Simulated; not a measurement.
Reactions of CH₈AlSbSi, SMILES `[CH3][AlH][SiH2][SbH2]`.

Computed with an electronic-structure code on PBE0-D4/def2-TZVP structures; ΔE is electronic, products minus reactants. CBS: MP2 limit from def2 TZ/QZ plus the TZ coupled-cluster correction, frozen cores. This one scheme is used for every species. def2 core potentials past Kr. For Sb outer-core shells are correlated without core-valence functions, which leaves a few kJ/mol of doubt a bond. Each species was taken in one conformer, which may not be the lowest.

Q: Order these by ΔE at CCSD(T)/CBS, lowest first. (An estimate is asked.)
A. `[CH3][AlH][SiH2][SbH2]` + H₂ → `[CH3][AlH][SiH3]` + stibine
B. `[CH3][AlH][SiH2][SbH2]` + NH₃ → `[NH2][SbH2]` + `[CH3][AlH][SiH3]`
C. `[CH3][AlH][SiH2][SbH2]` + `[SiH3]CS` → `[SiH3][CH](S)[SbH2]` + `[CH3][AlH][SiH3]`
D. `[CH3][AlH][SiH2][SbH2]` + `NBO` → `[CH3][AlH][BH]O` + `N[SiH2][SbH2]`

A: A (+45.1 kJ/mol), C (+78.2 kJ/mol), B (+88.7 kJ/mol), D (+155.3 kJ/mol).

Largest T1 diagnostic: 0.014, for `[SbH3]`.

Wall-clock times of runs on species here: PBE0-D4/def2-TZVP vibrational analysis (11 runs), 0.15 s to 3.7 min each. They ran on 2 to 4 threads of various AMD EPYC, Arm Neoverse and Intel Xeon processors (where recorded). Some shared hosts; development build.
